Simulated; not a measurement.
A short molecular-dynamics run on C₂H₉IN₂OZr (`C[N](C)[Zr]([NH2])([OH])[I]`).

```yaml
crystal:
  periodic: [false, false, false]
  atoms:
    - {symbol: C, position_ang: [-0.340058, 1.414702, -1.242139]}
    - {symbol: N, position_ang: [-0.518076, 0.291298, -0.360322]}
    - {symbol: C, position_ang: [-1.906614, -0.039399, -0.134798]}
    - {symbol: Zr, position_ang: [0.772212, -0.917219, 0.598972]}
    - {symbol: N, position_ang: [2.635223, -0.205205, 0.273706]}
    - {symbol: O, position_ang: [0.426498, -0.931121, 2.492104]}
    - {symbol: I, position_ang: [0.430358, -3.417422, -0.566812]}
    - {symbol: H, position_ang: [-0.827865, 2.316702, -0.845644]}
    - {symbol: H, position_ang: [0.721016, 1.635400, -1.368467]}
    - {symbol: H, position_ang: [-0.771553, 1.217062, -2.233539]}
    - {symbol: H, position_ang: [-2.004220, -0.907335, 0.531196]}
    - {symbol: H, position_ang: [-2.414947, -0.306640, -1.071055]}
    - {symbol: H, position_ang: [-2.454353, 0.792872, 0.328993]}
    - {symbol: H, position_ang: [3.113434, -0.262339, -0.616895]}
    - {symbol: H, position_ang: [3.287510, 0.125887, 0.971380]}
    - {symbol: H, position_ang: [-0.148575, -0.807263, 3.243321]}
basis:
  gaussian: {orbitals: def2-SVP}
hamiltonian: {xc: {name: BLYP}}
md: {timestep: 0.5 fs, n_steps: 20, ensemble: nvt_langevin, temperature: 1000, initial_velocities: maxwell_boltzmann, friction: 0.01, seed: 899}
```

```sh
$ dft run in.yaml --threads 4 --pin off --events-out ev --progress --plain --max-ram 66560MiB --backend cpu
```

```json
{"step": "0", "time (fs)": "0.0", "potential energy (eV)": "-16624.0202", "kinetic (eV)": "1.9389", "T (K)": "938", "conserved (eV)": "–"}
{"step": "1", "time (fs)": "0.5", "potential energy (eV)": "-16623.9681", "kinetic (eV)": "1.8432", "T (K)": "891", "conserved (eV)": "–"}
{"step": "2", "time (fs)": "1.0", "potential energy (eV)": "-16623.8705", "kinetic (eV)": "1.7514", "T (K)": "847", "conserved (eV)": "–"}
{"step": "3", "time (fs)": "1.5", "potential energy (eV)": "-16623.7608", "kinetic (eV)": "1.6259", "T (K)": "786", "conserved (eV)": "–"}
{"step": "4", "time (fs)": "2.0", "potential energy (eV)": "-16623.6650", "kinetic (eV)": "1.4948", "T (K)": "723", "conserved (eV)": "–"}
{"step": "5", "time (fs)": "2.5", "potential energy (eV)": "-16623.5988", "kinetic (eV)": "1.3832", "T (K)": "669", "conserved (eV)": "–"}
{"step": "6", "time (fs)": "3.0", "potential energy (eV)": "-16623.5663", "kinetic (eV)": "1.3470", "T (K)": "651", "conserved (eV)": "–"}
{"step": "7", "time (fs)": "3.5", "potential energy (eV)": "-16623.5457", "kinetic (eV)": "1.3625", "T (K)": "659", "conserved (eV)": "–"}
{"step": "8", "time (fs)": "4.0", "potential energy (eV)": "-16623.5229", "kinetic (eV)": "1.3458", "T (K)": "651", "conserved (eV)": "–"}
{"step": "9", "time (fs)": "4.5", "potential energy (eV)": "-16623.4903", "kinetic (eV)": "1.3228", "T (K)": "640", "conserved (eV)": "–"}
{"step": "10", "time (fs)": "5.0", "potential energy (eV)": "-16623.4436", "kinetic (eV)": "1.2868", "T (K)": "622", "conserved (eV)": "–"}
{"step": "11", "time (fs)": "5.5", "potential energy (eV)": "-16623.3855", "kinetic (eV)": "1.3041", "T (K)": "631", "conserved (eV)": "–"}
{"step": "12", "time (fs)": "6.0", "potential energy (eV)": "-16623.3160", "kinetic (eV)": "1.2594", "T (K)": "609", "conserved (eV)": "–"}
{"step": "13", "time (fs)": "6.5", "potential energy (eV)": "-16623.2462", "kinetic (eV)": "1.2183", "T (K)": "589", "conserved (eV)": "–"}
{"step": "14", "time (fs)": "7.0", "potential energy (eV)": "-16623.1952", "kinetic (eV)": "1.1721", "T (K)": "567", "conserved (eV)": "–"}
{"step": "15", "time (fs)": "7.5", "potential energy (eV)": "-16623.1696", "kinetic (eV)": "1.1122", "T (K)": "538", "conserved (eV)": "–"}
{"step": "16", "time (fs)": "8.0", "potential energy (eV)": "-16623.1712", "kinetic (eV)": "1.1006", "T (K)": "532", "conserved (eV)": "–"}
{"step": "17", "time (fs)": "8.5", "potential energy (eV)": "-16623.2051", "kinetic (eV)": "1.1707", "T (K)": "566", "conserved (eV)": "–"}
{"step": "18", "time (fs)": "9.0", "potential energy (eV)": "-16623.2629", "kinetic (eV)": "1.2506", "T (K)": "605", "conserved (eV)": "–"}
{"step": "19", "time (fs)": "9.5", "potential energy (eV)": "-16623.3278", "kinetic (eV)": "1.3792", "T (K)": "667", "conserved (eV)": "–"}
{"step": "20", "time (fs)": "10.0", "potential energy (eV)": "-16623.3790", "kinetic (eV)": "1.4730", "T (K)": "712", "conserved (eV)": "–"}
```

Velocities are drawn at the set temperature; a run this short doesn't reach equilibrium.

Frames (Å, forces in eV/Å):

```xyz
16
time=0.0 fs
C    -0.340    1.415   -1.242    0.077    0.027   -0.020
N    -0.518    0.291   -0.360    0.015    0.102   -0.061
C    -1.907   -0.039   -0.135   -0.035   -0.047    0.072
Zr    0.772   -0.917    0.599    0.195   -0.431   -0.068
N     2.635   -0.205    0.274   -0.309   -0.005    0.078
O     0.426   -0.931    2.492    0.376   -0.087    0.014
I     0.430   -3.417   -0.567   -0.022   -0.397   -0.167
H    -0.828    2.317   -0.846   -0.244    0.505    0.151
H     0.721    1.635   -1.368    0.527    0.152   -0.104
H    -0.772    1.217   -2.234   -0.217   -0.038   -0.533
H    -2.004   -0.907    0.531   -0.085   -0.391    0.289
H    -2.415   -0.307   -1.071   -0.327   -0.131   -0.461
H    -2.454    0.793    0.329   -0.349    0.414    0.225
H     3.113   -0.262   -0.617    0.377   -0.025   -0.640
H     3.288    0.126    0.971    0.525    0.258    0.487
H    -0.149   -0.807    3.243   -0.505    0.095    0.739
16
time=1.0 fs
C    -0.341    1.416   -1.220    0.576    0.067   -1.695
N    -0.514    0.293   -0.363   -0.424   -0.058    0.306
C    -1.917   -0.037   -0.138    1.178   -0.518    0.742
Zr    0.772   -0.923    0.599    0.217   -0.264   -0.184
N     2.635   -0.195    0.269   -0.936    0.371    2.467
O     0.422   -0.935    2.489    0.378   -0.106    0.078
I     0.431   -3.414   -0.567   -0.028   -0.454   -0.193
H    -0.793    2.339   -0.837   -0.317    0.494    0.233
H     0.743    1.603   -1.369   -0.051    0.143   -0.024
H    -0.776    1.227   -2.264    0.182    0.197    0.666
H    -1.982   -0.921    0.515   -0.215   -0.200    0.427
H    -2.377   -0.343   -1.045   -0.916   -0.382   -1.606
H    -2.474    0.786    0.287   -0.604    0.795    0.542
H     3.137   -0.289   -0.558    1.482   -0.207   -2.334
H     3.265    0.124    1.020   -0.017   -0.001   -0.169
H    -0.139   -0.760    3.240   -0.505    0.125    0.744
16
time=2.0 fs
C    -0.341    1.417   -1.201    1.200    0.443   -2.850
N    -0.510    0.295   -0.366   -0.936   -0.190    0.621
C    -1.927   -0.036   -0.141    1.923   -0.863    1.112
Zr    0.772   -0.929    0.598    0.245   -0.130   -0.271
N     2.633   -0.184    0.267   -1.058    0.675    3.565
O     0.416   -0.938    2.485   -0.047    0.047    0.731
I     0.432   -3.411   -0.568   -0.034   -0.510   -0.217
H    -0.767    2.367   -0.827   -0.218    0.193    0.189
H     0.771    1.569   -1.371   -0.729    0.192    0.095
H    -0.776    1.240   -2.293    0.390    0.302    1.483
H    -1.965   -0.934    0.504   -0.329    0.038    0.488
H    -2.350   -0.378   -1.035   -1.184   -0.545   -2.213
H    -2.501    0.783    0.249   -0.683    0.935    0.684
H     3.171   -0.317   -0.519    1.976   -0.375   -2.779
H     3.247    0.120    1.066   -0.437   -0.193   -0.784
H    -0.133   -0.707    3.248   -0.076   -0.021    0.148
16
time=3.0 fs
C    -0.340    1.417   -1.185    1.678    1.033   -3.519
N    -0.506    0.296   -0.369   -1.409   -0.361    0.931
C    -1.936   -0.035   -0.143    1.924   -1.199    0.633
Zr    0.772   -0.934    0.598    0.250   -0.006   -0.361
N     2.629   -0.174    0.267   -0.237    0.652    3.101
O     0.410   -0.942    2.482   -0.555    0.324    1.530
I     0.432   -3.408   -0.568   -0.042   -0.566   -0.240
H    -0.743    2.399   -0.819   -0.067   -0.286    0.094
H     0.795    1.541   -1.371   -1.228    0.258    0.188
H    -0.773    1.254   -2.310    0.468    0.328    1.914
H    -1.957   -0.943    0.501   -0.411    0.291    0.489
H    -2.337   -0.420   -1.046   -0.958   -0.312   -1.725
H    -2.529    0.792    0.216   -0.543    0.722    0.620
H     3.217   -0.343   -0.500    1.417   -0.275   -1.762
H     3.228    0.113    1.109   -0.719   -0.308   -1.297
H    -0.135   -0.659    3.256    0.434   -0.295   -0.596
16
time=4.0 fs
C    -0.337    1.418   -1.173    1.863    1.609   -3.852
N    -0.503    0.298   -0.371   -1.818   -0.554    1.212
C    -1.943   -0.037   -0.143    1.433   -1.425   -0.309
Zr    0.772   -0.940    0.598    0.244    0.110   -0.437
N     2.625   -0.164    0.270    0.913    0.226    1.634
O     0.402   -0.946    2.480   -0.808    0.547    1.948
I     0.432   -3.406   -0.569   -0.050   -0.623   -0.265
H    -0.721    2.430   -0.812    0.059   -0.749    0.019
H     0.806    1.518   -1.372   -1.373    0.338    0.252
H    -0.766    1.272   -2.314    0.445    0.287    2.076
H    -1.957   -0.950    0.507   -0.452    0.525    0.429
H    -2.334   -0.467   -1.074   -0.505    0.211   -0.600
H    -2.560    0.808    0.187   -0.176    0.195    0.416
H     3.270   -0.362   -0.499    0.191    0.076   -0.143
H     3.198    0.098    1.141   -0.655   -0.259   -1.401
H    -0.138   -0.610    3.252    0.690   -0.516   -0.980
16
time=5.0 fs
C    -0.333    1.420   -1.164    1.871    2.081   -3.825
N    -0.500    0.299   -0.372   -2.175   -0.699    1.430
C    -1.949   -0.039   -0.144    0.798   -1.382   -1.141
Zr    0.771   -0.946    0.598    0.251    0.210   -0.504
N     2.622   -0.154    0.275    1.574   -0.362   -0.026
O     0.394   -0.950    2.479   -0.848    0.674    2.039
I     0.432   -3.403   -0.571   -0.059   -0.677   -0.288
H    -0.694    2.459   -0.809    0.108   -1.105    0.008
H     0.802    1.500   -1.375   -1.159    0.410    0.272
H    -0.751    1.292   -2.297    0.287    0.194    1.904
H    -1.962   -0.952    0.512   -0.469    0.666    0.382
H    -2.335   -0.512   -1.109   -0.108    0.752    0.467
H    -2.594    0.831    0.163    0.339   -0.507    0.162
H     3.323   -0.381   -0.501   -0.926    0.431    1.113
H     3.157    0.075    1.157   -0.217   -0.046   -0.940
H    -0.135   -0.563    3.239    0.733   -0.640   -1.050
16
time=6.0 fs
C    -0.327    1.422   -1.158    1.586    2.466   -3.392
N    -0.498    0.300   -0.372   -2.441   -0.828    1.585
C    -1.953   -0.040   -0.147    0.385   -1.490   -1.575
Zr    0.771   -0.951    0.598    0.265    0.326   -0.559
N     2.622   -0.145    0.280    1.497   -0.921   -1.574
O     0.386   -0.954    2.479   -0.595    0.576    1.682
I     0.432   -3.399   -0.572   -0.067   -0.731   -0.312
H    -0.665    2.482   -0.802    0.123   -1.352    0.016
H     0.785    1.487   -1.372   -0.533    0.484    0.216
H    -0.730    1.319   -2.266    0.016    0.051    1.440
H    -1.972   -0.955    0.520   -0.447    0.866    0.285
H    -2.335   -0.560   -1.134    0.110    1.193    1.130
H    -2.623    0.849    0.144    0.726   -1.017   -0.026
H     3.366   -0.397   -0.493   -1.583    0.664    1.732
H     3.109    0.050    1.161    0.471    0.248    0.050
H    -0.124   -0.524    3.216    0.488   -0.536   -0.699
16
time=7.0 fs
C    -0.318    1.427   -1.154    1.112    2.577   -2.529
N    -0.498    0.299   -0.373   -2.552   -0.864    1.670
C    -1.958   -0.040   -0.151    0.265   -1.636   -1.808
Zr    0.770   -0.956    0.598    0.289    0.475   -0.599
N     2.624   -0.136    0.284    0.942   -1.323   -2.845
O     0.376   -0.958    2.480   -0.145    0.249    1.006
I     0.431   -3.396   -0.574   -0.075   -0.784   -0.337
H    -0.631    2.498   -0.796    0.078   -1.431    0.070
H     0.762    1.474   -1.367    0.415    0.549    0.096
H    -0.706    1.347   -2.226   -0.374   -0.090    0.648
H    -1.984   -0.951    0.524   -0.406    0.935    0.272
H    -2.331   -0.600   -1.146    0.172    1.462    1.399
H    -2.642    0.855    0.124    0.871   -1.185   -0.096
H     3.392   -0.404   -0.476   -1.797    0.764    1.900
H     3.063    0.029    1.163    1.155    0.502    1.213
H    -0.106   -0.489    3.186    0.050   -0.199   -0.061
16
time=8.0 fs
C    -0.308    1.434   -1.152    0.548    2.280   -1.369
N    -0.501    0.297   -0.374   -2.505   -0.801    1.640
C    -1.963   -0.042   -0.157    0.329   -1.669   -1.826
Zr    0.769   -0.962    0.598    0.306    0.645   -0.631
N     2.627   -0.129    0.285    0.387   -1.402   -3.065
O     0.366   -0.963    2.483    0.195   -0.074    0.472
I     0.429   -3.393   -0.575   -0.082   -0.840   -0.362
H    -0.594    2.497   -0.788   -0.035   -1.189    0.209
H     0.742    1.464   -1.363    1.479    0.566   -0.079
H    -0.691    1.377   -2.186   -0.794   -0.225   -0.346
H    -2.001   -0.942    0.528   -0.348    0.900    0.322
H    -2.324   -0.624   -1.142    0.122    1.519    1.318
H    -2.652    0.852    0.103    0.856   -1.133   -0.090
H     3.402   -0.402   -0.443   -1.583    0.712    1.633
H     3.026    0.013    1.175    1.402    0.579    1.750
H    -0.090   -0.451    3.159   -0.277    0.131    0.423
16
time=9.0 fs
C    -0.299    1.442   -1.152    0.382    1.529   -0.356
N    -0.506    0.295   -0.375   -2.302   -0.688    1.550
C    -1.968   -0.044   -0.163    0.583   -1.714   -1.545
Zr    0.768   -0.967    0.597    0.298    0.839   -0.649
N     2.629   -0.121    0.283   -0.013   -1.177   -1.889
O     0.357   -0.967    2.485    0.143   -0.004    0.515
I     0.428   -3.390   -0.576   -0.087   -0.900   -0.387
H    -0.555    2.478   -0.783   -0.230   -0.518    0.502
H     0.735    1.454   -1.361    2.148    0.524   -0.219
H    -0.684    1.410   -2.153   -1.179   -0.334   -1.315
H    -2.020   -0.926    0.539   -0.266    0.811    0.359
H    -2.313   -0.634   -1.119   -0.042    1.343    0.901
H    -2.655    0.834    0.083    0.643   -0.784   -0.027
H     3.402   -0.401   -0.399   -0.992    0.536    1.040
H     2.998    0.003    1.203    1.125    0.474    1.202
H    -0.085   -0.408    3.138   -0.209    0.062    0.317
16
time=10.0 fs
C    -0.291    1.452   -1.152    0.822    0.425    0.031
N    -0.514    0.292   -0.374   -1.914   -0.538    1.387
C    -1.973   -0.049   -0.170    1.120   -1.609   -1.066
Zr    0.768   -0.972    0.597    0.256    1.050   -0.658
N     2.630   -0.113    0.280   -0.684   -0.685    0.339
O     0.346   -0.972    2.489   -0.038    0.253    0.729
I     0.428   -3.388   -0.577   -0.092   -0.960   -0.412
H    -0.524    2.451   -0.773   -0.443    0.429    0.890
H     0.748    1.452   -1.363    1.923    0.433   -0.218
H    -0.689    1.444   -2.134   -1.337   -0.391   -1.808
H    -2.043   -0.897    0.553   -0.159    0.512    0.525
H    -2.299   -0.632   -1.084   -0.329    0.858    0.078
H    -2.649    0.801    0.063    0.152   -0.047    0.116
H     3.394   -0.392   -0.346    0.117    0.160    0.074
H     2.973   -0.002    1.245    0.620    0.309   -0.035
H    -0.089   -0.366    3.117   -0.013   -0.198    0.028
```

It took 2.4 min on 4 threads of a server CPU on a shared host, with 0.32 GiB of host memory at the peak.

Hardware for the timed runs behind this: 4 threads (processor not recorded), plus one NVIDIA H100 GPU for one of the runs. Some GPUs were shared, and the program was a development build.
